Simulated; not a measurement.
Results of a calculation; reference values are marked as such.
All-electron atom: Pa+ in [Rn] 5f2 7s2 (the NIST ground configuration).

Level of theory: scalar-relativistic Kohn-Sham, PBEsol, spin-polarised, spherical densities, finite nucleus; open shells are filled with parallel spins first (spin-orbit coupling, left out, can overturn this in heavy ions); Fermi nuclear charge, rms radius 5.6995 fm; hard spherical wall at 2.5 bohr (a radial shooting solver on a logarithmic mesh with Libxc functionals).

Energy parts (hartree):
total: -27172.6654
kinetic: 31828.4130
electron-nucleus: -68801.3950
Hartree: 10258.7511
exchange-correlation: -458.4345

Orbitals (lengths in bohr, moments of r in powers of bohr; r(max) is where P^2 peaks):
orbital,occ.,eigenvalue (hartree),r(max)
1s up,1,-4145.708,0.008293
1s down,1,-4145.708,0.008293
2s up,1,-770.8291,0.04915
2s down,1,-770.8290,0.04915
2p up,3,-643.0744,0.04185
2p down,3,-643.0743,0.04185
3s up,1,-192.8113,0.1390
3s down,1,-192.8047,0.1390
3p up,3,-157.2260,0.1415
3p down,3,-157.2192,0.1415
3d up,5,-125.6975,0.1156
3d down,5,-125.6922,0.1156
4s up,1,-47.71908,0.3098
4s down,1,-47.71439,0.3098
4p up,3,-36.08801,0.3306
4p down,3,-36.08398,0.3306
4d up,5,-24.16501,0.3339
4d down,5,-24.16068,0.3339
4f up,7,-11.45506,0.2909
4f down,7,-11.44841,0.2910
5s up,1,-9.56737,0.6479
5s down,1,-9.54445,0.6476
5p up,3,-6.03675,0.7212
5p down,3,-6.00572,0.7205
5d up,5,-2.30540,0.8253
5d down,5,-2.26524,0.8239
5f up,2,0.99341,1.146
5f down,0,1.03884,1.145
6s up,1,-0.72372,1.397
6s down,1,-0.67996,1.398
6p up,3,0.32324,1.573
6p down,3,0.36151,1.576
6d up,0,1.77510,1.749
6d down,0,1.80637,1.751
6f up,0,3.91689,1.911
6f down,0,3.94498,1.912
7s up,1,3.58816,1.979
7s down,1,3.61835,1.980
7p up,0,4.91414,2.030
7p down,0,4.94535,2.031

The highest occupied level is 7s down at 98.460 eV. The configuration is held as typed, so some empty levels lie below it. The pressure on the wall is 7950 GPa. Summed over all electrons, <r^2> = 48.23 bohr^2, which gives a Langevin (diamagnetic) susceptibility term of -38.2 x 10^-6 cm^3/mol. The spin density at the nucleus is -11.58 e/bohr^3 (1s 0.04, 2s -0.54, 3s -3.73, 4s 3.46, 5s -18.05, 6s 9.15, 7s -1.90).

The run behind this took 0.32 s (wall time) on one thread (processor not recorded).
